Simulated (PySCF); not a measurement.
## Removing the step error of a finite difference

System: beryllium atom (Be), singlet. Level: PySCF with PBE0/def2-TZVP, polarisability. Sums are taken with unrounded values, so a last digit can differ.

Second differences of the energy in a field along z gave a polarisability along z of 42.156 bohr³ at step 0.005 and 42.327 bohr³ at step 0.05 (atomic units).

Question: Extrapolate to zero step.

Answer: The leading error of a symmetric difference goes as h², so A(h) = A0 + c h². Then c = (42.327 - (42.156))/(0.05² - 0.005²) = 69.0 (atomic units) and A0 = 42.156 - c × 0.005² = 42.154 bohr³. The analytic value from the same program and level is 42.151 bohr³: the smaller step missed it by 0.005, the extrapolation by 0.003.
